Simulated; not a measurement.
Problem. Valence configurations of Mt I (all share [Rn]). Calculated with a radial shooting solver on a logarithmic mesh with Libxc functionals: scalar-relativistic Kohn-Sham, SCAN, spin-polarised, spherical densities, finite nucleus; open shells are filled with parallel spins first (spin-orbit coupling, left out, can overturn this in heavy ions); meta-GGA in the generalised Kohn-Sham scheme; Fermi nuclear charge, rms radius 6.02 fm (estimated from 0.836 A^(1/3) + 0.57 fm). Order these by energy: 5f13.5 6d8 7s1 7p0.5; 5f14 6d9; 5f13.5 6d7 7s2 7p0.5; 5f12.5 6d9 7s1 7p0.5; 5f14 6d7 7p2; 5f13 6d8 7s2; 5f13 6d7 7s2 7p1; 5f14 6d6.5 7p2.5; 5f14 6d7 7s1 7p1; 5f14 6d7 7s2.

Solution. From the lowest, in eV above it: 5f14 6d7 7s2 0.000; 5f14 6d7 7s1 7p1 6.229; 5f14 6d9 6.295; 5f14 6d7 7p2 14.619; 5f14 6d6.5 7p2.5 17.194; 5f13.5 6d7 7s2 7p0.5 25.416; 5f13.5 6d8 7s1 7p0.5 27.241; 5f13 6d8 7s2 46.839; 5f13 6d7 7s2 7p1 52.789; 5f12.5 6d9 7s1 7p0.5 76.436. A standard periodic table (an extrapolation for this element) lists [Rn] 5f14 6d7 7s2 as the ground configuration; this level of theory agrees among the configurations tried. The energies are those of spherical high-spin densities, not of single terms.

Cost: 10 timed runs behind this took 0.3 to 0.33 s of wall time each (median 0.32 s), on one thread (processor not recorded).
